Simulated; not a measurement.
All-electron atom: Bk8+ in [Hg] 5f4 6p5 (not the ground configuration).

All-electron calculation, scalar-relativistic Kohn-Sham, PBEsol, spin-polarised, spherical densities, finite nucleus; open shells are filled with parallel spins first (spin-orbit coupling, left out, can overturn this in heavy ions); Fermi nuclear charge, rms radius 5.82 fm (estimated from 0.836 A^(1/3) + 0.57 fm). Program: a radial shooting solver on a logarithmic mesh with Libxc functionals.

Energy parts (eV):
part                       energy
total                  -871449.55
kinetic                1048000.66
electron-nucleus      -2216394.10
Hartree                 310754.88
exchange-correlation    -13810.99

Orbitals (lengths in bohr, moments of r in powers of bohr):
orbital  occ.  eigenvalue (eV)      <r^2>       <r^4>
1s up       1        -132142.4  0.0002248   1.472e-07
1s down     1        -132142.3  0.0002248   1.472e-07
2s up       1        -25326.44   0.003334  0.00001962
2s down     1        -25326.38   0.003334  0.00001962
2p up       3        -20664.64   0.003070  0.00001888
2p down     3        -20664.56   0.003070  0.00001888
3s up       1        -6598.070    0.02137   0.0006898
3s down     1        -6597.371    0.02137   0.0006897
3p up       3        -5319.659    0.02341   0.0008573
3p down     3        -5318.924    0.02341   0.0008572
3d up       5        -4296.416    0.01959   0.0006668
3d down     5        -4295.823    0.01958   0.0006667
4s up       1        -1825.131    0.09743     0.01355
4s down     1        -1824.631    0.09744     0.01355
4p up       3        -1408.066     0.1153     0.01932
4p down     3        -1407.618     0.1153     0.01931
4d up       5        -1018.814     0.1250     0.02387
4d down     5        -1018.315     0.1249     0.02383
4f up       7        -617.9689     0.1200     0.02514
4f down     7        -617.2470     0.1199     0.02506
5s up       1        -511.2209     0.4015      0.2243
5s down     1        -508.9969     0.4001      0.2228
5p up       3        -377.9667     0.5109      0.3686
5p down     3        -375.2116     0.5087      0.3657
5d up       5        -245.2508     0.6773      0.6746
5d down     5        -242.0360     0.6743      0.6697
6s up       1        -165.6341      1.665       3.802
6s down     1        -162.2295      1.679       3.879
6p up       3        -127.2354      2.257       7.024
6p down     2        -124.3562      2.294       7.270
5f up       4        -120.2881      1.147       2.146
5f down     0        -116.7825      1.155       2.195

The highest occupied level is 5f up at -120.29 eV. Spin moment in Bohr magnetons: 5. The density falls to 0.001 e/bohr^3 at r = 2.84 bohr. The electron density at the nucleus is 1.053e+07 e/bohr^3 (large components only). Summed over all electrons, <r^2> = 34.13 bohr^2, which gives a Langevin (diamagnetic) susceptibility term of -27 x 10^-6 cm^3/mol.

Run time: the calculation behind this took 0.32 s (wall time) on one thread (processor not recorded).
